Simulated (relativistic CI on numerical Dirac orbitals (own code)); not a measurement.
Electric-dipole lines of Cf³⁹⁺

These numbers are calculated, not measured: Dirac-Coulomb-Breit CI, separate exchange-only KLI orbitals for each configuration, model QED, unscaled Slater integrals (own radial code, finite nucleus).

CI space (outside the closed core [Ar] 3d10): 4s2.4p6.4d10.4f13, 4s2.4p6.4d9.4f14, 4s2.4p6.4d10.4f12.5s, 4s2.4p6.4d10.4f11.5s2, 4s2.4p6.4d10.4f12.5p, 4s2.4p6.4d10.4f11.5s.5p, 4s2.4p5.4d10.4f14, 4s2.4p6.4d10.4f12.5d, 4s2.4p6.4d10.4f11.5p2, 4s2.4p6.4d10.4f11.5s.5d, 4s2.4p6.4d9.4f13.5s, 4s2.4p6.4d9.4f12.5s2, 4s.4p6.4d10.4f14, 4s2.4p6.4d10.4f11.5p.5d, 4s2.4p6.4d10.4f12.5f, 4s2.4p6.4d8.4f14.5s, 4s2.4p6.4d9.4f12.5s.5p, 4s2.4p6.4d9.4f13.5p, 4s2.4p6.4d10.4f12.6s, 4s2.4p6.4d10.4f11.5d2, 4s2.4p6.4d10.4f12.5g, 4s2.4p6.4d8.4f14.5p, 4s2.4p6.4d9.4f12.5p2, 4s2.4p6.4d10.4f12.6p, 4s2.4p6.4d8.4f13.5s2, 4s2.4p6.4d9.4f13.5d, 4s2.4p5.4d10.4f12.5s2, 4s2.4p6.4d10.4f12.6d, 4s2.4p6.4d8.4f14.5d, 4s2.4p5.4d10.4f13.5s, 4s2.4p5.4d9.4f14.5s, 4s2.4p6.4d10.4f12.7s, 4s2.4p6.4d9.4f13.6s. Levels of other configurations are missing.

```
λ vac (Å)                               Lower                               Upper   A (s⁻¹)  log gf  S velocity/length
   20.455       4s2.4p6.4d10.4f13 2F°_7/2 [1]   4s2.4p6.4d10.4f12.5d 2F_7/2 [203]  3.49e+12    0.24               0.94
   20.472       4s2.4p6.4d10.4f13 2F°_7/2 [1]   4s2.4p6.4d10.4f12.5d 2G_9/2 [202]  2.92e+12    0.26               0.95
   27.441       4s2.4p6.4d10.4f13 2F°_5/2 [2]        4s2.4p6.4d9.4f14 2D_3/2 [67]  4.22e+12    0.28               0.76
   30.527       4s2.4p6.4d10.4f13 2F°_7/2 [1]        4s2.4p6.4d9.4f14 2D_5/2 [51]  3.02e+12    0.40               0.74
   31.230     4s2.4p6.4d10.4f12.5s 2F_7/2 [6]   4s2.4p6.4d9.4f13.5s 2G°_7/2 [399]  2.04e+12    0.38               0.98
   31.250     4s2.4p6.4d10.4f12.5s 4F_9/2 [5]   4s2.4p6.4d9.4f13.5s 4F°_9/2 [395]  2.15e+12    0.50               0.98
   31.321    4s2.4p6.4d10.4f12.5s 4H_13/2 [3]  4s2.4p6.4d9.4f13.5s 4H°_13/2 [392]  9.43e+11    0.29               0.97
   50.551  4s2.4p6.4d10.4f12.5p 4I°_11/2 [33]  4s2.4p6.4d10.4f12.5d 4K_13/2 [159]  1.52e+12    0.91               1.06
   50.616  4s2.4p6.4d10.4f12.5p 2I°_13/2 [28]  4s2.4p6.4d10.4f12.5d 2K_15/2 [138]  1.53e+12    0.97               1.06
   50.771  4s2.4p6.4d10.4f12.5p 2K°_13/2 [42]  4s2.4p6.4d10.4f12.5d 2L_15/2 [194]  1.48e+12    0.96               1.07
   60.580   4s2.4p6.4d10.4f12.5s 2I_13/2 [18]  4s2.4p6.4d10.4f12.5p 2I°_13/2 [87]  5.46e+11    0.62               0.95
   60.845    4s2.4p6.4d10.4f12.5s 4H_13/2 [3]  4s2.4p6.4d10.4f12.5p 4H°_13/2 [56]  5.18e+11    0.61               0.96
   60.894    4s2.4p6.4d10.4f12.5s 2H_11/2 [4]  4s2.4p6.4d10.4f12.5p 4G°_11/2 [59]  2.73e+11    0.26               0.95
   60.972     4s2.4p6.4d10.4f12.5s 4F_9/2 [5]  4s2.4p6.4d10.4f12.5p 4G°_11/2 [59]  4.53e+11    0.48               1.04
   61.073     4s2.4p6.4d10.4f12.5s 2D_5/2 [7]   4s2.4p6.4d10.4f12.5p 2F°_7/2 [62]  7.33e+11    0.52               1.01
   61.370    4s2.4p6.4d10.4f12.5s 2H_11/2 [4]  4s2.4p6.4d10.4f12.5p 4H°_13/2 [56]  3.06e+11    0.38               1.05
   61.527     4s2.4p6.4d10.4f12.5s 4F_9/2 [5]   4s2.4p6.4d10.4f12.5p 2G°_9/2 [55]  4.28e+11    0.39               0.96
   61.599     4s2.4p6.4d10.4f12.5s 2F_7/2 [6]   4s2.4p6.4d10.4f12.5p 2F°_5/2 [58]  7.37e+11    0.40               0.91
   61.645    4s2.4p6.4d10.4f12.5s 2G_9/2 [13]  4s2.4p6.4d10.4f12.5p 2I°_11/2 [70]  5.83e+11    0.60               1.05
   61.765     4s2.4p6.4d10.4f12.5s 2F_7/2 [6]   4s2.4p6.4d10.4f12.5p 2F°_7/2 [57]  5.16e+11    0.37               0.96
   61.841    4s2.4p6.4d10.4f12.5s 2H_9/2 [23]  4s2.4p6.4d10.4f12.5p 2I°_11/2 [90]  7.97e+11    0.74               1.06
   61.885    4s2.4p6.4d10.4f12.5s 4H_13/2 [3]  4s2.4p6.4d10.4f12.5p 4I°_15/2 [52]  8.04e+11    0.87               1.08
   61.917   4s2.4p6.4d10.4f12.5s 4H_11/2 [10]  4s2.4p6.4d10.4f12.5p 4I°_13/2 [65]  7.98e+11    0.81               1.07
   62.006    4s2.4p6.4d10.4f12.5s 2H_11/2 [4]  4s2.4p6.4d10.4f12.5p 4G°_11/2 [54]  3.20e+11    0.35               0.96
   62.042    4s2.4p6.4d10.4f12.5s 2H_11/2 [4]   4s2.4p6.4d10.4f12.5p 2G°_9/2 [53]  6.92e+11    0.60               0.88
   62.087     4s2.4p6.4d10.4f12.5s 4F_9/2 [5]  4s2.4p6.4d10.4f12.5p 4G°_11/2 [54]  3.62e+11    0.40               1.04
   62.138     4s2.4p6.4d10.4f12.5s 4H_9/2 [9]   4s2.4p6.4d10.4f12.5p 4G°_7/2 [64]  5.89e+11    0.44               0.88
   62.244   4s2.4p6.4d10.4f12.5s 2I_13/2 [18]  4s2.4p6.4d10.4f12.5p 2K°_15/2 [80]  7.92e+11    0.87               1.09
   62.433   4s2.4p6.4d10.4f12.5s 2I_11/2 [19]   4s2.4p6.4d10.4f12.5p 2H°_9/2 [79]  7.00e+11    0.61               0.87
   150.60    4s2.4p6.4d10.4f12.5s 4H_13/2 [3]  4s2.4p6.4d10.4f12.5p 4G°_11/2 [27]  3.92e+10    0.20               0.68
```

Terms are leading LS components. Brackets give the number of a level in order of energy, since labels repeat. The list gives strong lines, with weight on those to low levels, among the lowest 400 of 9996 levels, so that lines to higher ones, which can be the strongest, are missing. Levels whose partners in the same complex of configurations lie outside the list can be far off, and so can their lines. Rates are taken at the computed energies, electric ones in the length gauge. A velocity-to-length ratio far from 1 marks an uncertain rate.

At this charge energies of transitions that change n are usually good to better than 1 %, and those within a shell (Δn = 0) to a few per cent.

(1) From the table, what is the radiative lifetime of 4s2.4p6.4d10.4f12.5p 4H°_13/2?

Answers

(1) The listed rates from this level add up to about 8.24e+11 s⁻¹, 100 % of its decay; with all channels τ = 1.21e-12 s.

LS names give the leading component of a level, which can be under half, so a name can repeat, a term be missing and a line seem to break the LS rules.

Timing: the calculation behind this needed 13 s of wall time on one thread (processor not recorded).
